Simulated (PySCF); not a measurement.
C3H4BFO, SMILES C1[C@H](B(O)C=1)F. Heavy atoms are numbered as in [OH:1][B:2]1[CH:3]=[CH:4][C@H:5]1[F:6]. Hydrogens are named by the atom that carries them.

Geometry: PBE0-D3(BJ)/def2-SVP. The structure was generated by enumeration; whether it is a known compound was not checked. The values are those of a single conformer.

Computed with PBE/def2-TZVP in PySCF.

ESP charges are fitted to the potential on shells at 1.4 to 2.0 van der Waals radii. Atomic charges (e), one atom of each kind:

| atom | ESP fit | meta-Löwdin | IAO | Löwdin |
|---|---|---|---|---|
| O1 (OH) | -0.54 | -0.45 | -0.48 | 0.24 |
| B2 | 0.39 | 0.25 | 0.33 | -0.70 |
| C3 (CH) | -0.37 | -0.21 | ? | -0.01 |
| C4 (CH) | 0.02 | -0.05 | -0.08 | -0.03 |
| C5 (CH) | -0.11 | 0.05 | 0.00 | -0.26 |
| F6 | -0.19 | -0.31 | ? | 0.12 |
| H on O1 | 0.40 | 0.36 | ? | 0.22 |
| H on C3 | 0.19 | 0.13 | ? | 0.14 |
| H on C4 | 0.12 | 0.12 | ? | 0.13 |
| H on C5 | 0.10 | 0.11 | 0.14 | 0.14 |

**Question.** Fill in the missing entries. (An estimate is asked for; the answer gives what the named calculation found.)

**Answer.** 
- C3 (CH), IAO: -0.27
- F6, IAO: -0.32
- H on O1, IAO: 0.38
- H on C3, IAO: 0.16
- H on C4, IAO: 0.15

Computed Mayer and Wiberg (Löwdin basis) orders of the bonds:
```
bond   Mayer  Wiberg
-----  -----  ------
O1–B2   1.44    2.06
B2–C3   1.11    1.24
C3–C4   1.72    1.81
B2–C5   0.94    1.06
C4–C5   0.97    1.16
C5–F6   1.00    1.64
```
